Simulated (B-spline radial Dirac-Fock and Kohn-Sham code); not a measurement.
Level of theory: Dirac-Fock energy differences between relaxed states, corrected for Breit and QED terms; a B-spline atomic structure program. Free neutral atoms.

Q: Order these X-ray lines by photon energy, lowest first.
A. Fr Kα2
B. Bk Kα2
C. Tl Kβ1
D. Hf Kβ1
E. Bk Kα1
F. Eu Kβ2''

A: F (48219.3 eV), D (63227.5 eV), C (82563.6 eV), A (83223.7 eV), B (107179.0 eV), E (112115.0 eV).

Values without a named source are computed, but for edge energies of neutral atoms, which are taken from tables.
